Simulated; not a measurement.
C6H9Br3MnN3⁻ (relaxed from a model of mer-[MnBr3(NCMe)3]-, whose bonding it doesn't keep). Charge -1, multiplicity 6. Geometry PBE-D4/def2-SVP; atoms count from 1.

| atom | x (Å) | y (Å) | z (Å) |
| --- | --- | --- | --- |
| Mn1 | 0.0596 | 0.5176 | -1.5201 |
| Br2 | 0.8811 | -1.4529 | -0.2142 |
| Br3 | 0.3246 | 2.7645 | -0.6066 |
| Br4 | -2.0964 | -0.0836 | -2.5901 |
| N5 | 3.3035 | 1.4423 | 4.2640 |
| C6 | 2.3983 | 1.2521 | 3.5429 |
| C7 | 1.2744 | 1.0158 | 2.6511 |
| H8 | 1.4094 | 0.0763 | 2.0722 |
| H9 | 1.1718 | 1.8327 | 1.9038 |
| H10 | 0.3306 | 0.9429 | 3.2291 |
| N11 | 1.4221 | 0.1756 | -3.3717 |
| C12 | 1.1168 | -0.9263 | -3.6414 |
| C13 | 0.6344 | -2.2752 | -3.8568 |
| H14 | -0.4757 | -2.2137 | -3.8989 |
| H15 | 0.9132 | -2.8799 | -2.9678 |
| H16 | 1.0436 | -2.7215 | -4.7847 |
| N17 | -2.6343 | 0.5430 | 3.7452 |
| C18 | -2.4591 | 0.4754 | 2.5873 |
| C19 | -2.2126 | 0.3948 | 1.1571 |
| H20 | -1.5095 | -0.4353 | 0.9269 |
| H21 | -1.7499 | 1.3353 | 0.7857 |
| H22 | -3.1459 | 0.2203 | 0.5870 |

Single mean-field runs in def2-TZVP are fitted with def2-universal-jkfit. In the sextet geometry the species has come apart into loosely held pieces.

(1) Estimate the Mulliken populations from the PBE0/def2-TZVP orbitals of the program.

(2) Where does the spin sit?

(3) And the Mayer bond orders between heavy atoms (over 0.3)?

## Answers

(1) 
```csv
atom,charge (e),spin (α − β),d electrons
Mn1,0.74,4.85,5.31
Br2,-0.61,0.04,–
Br3,-0.59,0.04,–
Br4,-0.61,0.05,–
N5,-0.09,0.00,–
C6,-0.19,0.00,–
C7,-0.26,0.00,–
H8,0.17,0.00,–
H9,0.17,0.00,–
H10,0.16,0.00,–
N11,-0.09,-0.03,–
C12,-0.06,0.04,–
C13,-0.25,0.00,–
H14,0.19,0.00,–
H15,0.19,0.00,–
H16,0.15,0.00,–
N17,-0.08,0.00,–
C18,-0.18,0.00,–
C19,-0.27,0.00,–
H20,0.18,0.00,–
H21,0.17,0.00,–
H22,0.17,0.00,–
```
Mulliken values depend strongly on the basis.

(2) Summed by element: Mn 4.85, Br 0.13, N -0.03, C 0.03, H 0.01, of 5 unpaired in all. Largest on single atoms: Mn1 4.85, Br4 0.05, C12 0.04.

(3) Mn1–Br2 0.62 (2.50 Å); Mn1–Br3 0.68 (2.44 Å); Mn1–Br4 0.65 (2.48 Å); N5–C6 3.10 (1.17 Å); C6–C7 1.03 (1.45 Å); N11–C12 2.71 (1.17 Å); C12–C13 1.00 (1.45 Å); N17–C18 3.08 (1.17 Å); C18–C19 1.01 (1.45 Å).
